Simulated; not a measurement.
Valence configurations of neutral fermium (all share [Rn]). All-electron calculation, Dirac Kohn-Sham, PBE, spin-unpolarised, spherical densities, finite nucleus; open shells fill j = l - 1/2 first; Fermi nuclear charge, rms radius 5.89 fm (estimated from 0.836 A^(1/3) + 0.57 fm). Program: a radial shooting solver on a logarithmic mesh with Libxc functionals. Energies are relative to 5f12 7s2; eigenvalues in eV.

\begin{tabular}{lrrrrrr}
valence & E (eV) & e(5f5/2) & e(5f7/2) & e(6d3/2) & e(7p1/2) & e(7s1/2) \\ \hline
5f12 7s2 & 0.000 & -5.860 & -3.909 & - & - & -4.053 \\
5f12 7s1.5 7p0.5 & 1.400 & -6.551 & -4.599 & - & -1.622 & -4.467 \\
5f11.5 7s2 7p0.5 & 1.973 & -9.179 & -7.172 & - & -1.860 & -4.978 \\
5f12 7s1 7p1 & 2.843 & -7.199 & -5.245 & - & -1.913 & -4.841 \\
5f13 7p1 & 4.223 & -2.845 & -0.998 & - & -1.533 & - \\
5f11 7s2 7p1 & 5.338 & -12.601 & -10.539 & - & -2.371 & -5.838 \\
5f11 6d2 7p1 & 10.766 & -10.569 & -8.516 & -2.290 & -2.052 & - \\
5f10 6d2 7s2 & 12.730 & -14.549 & -12.392 & -2.791 & - & -5.183 \\
5f10 7s2 7p2 & 16.492 & -19.688 & -17.515 & - & -3.309 & -7.427 \\
\end{tabular}

NIST lists [Rn] 5f12 7s2 as the ground configuration; this level of theory agrees among the configurations tried. The energies are those of spherical spin-averaged densities, not of single terms. No valid solution was reached for [Rn] 5f13 7s1.

Run times: 10 timed runs behind this (1 unconverged or failed) lasted 0.22 to 2.1 s of wall time each (median 0.24 s), on one thread (processor not recorded).
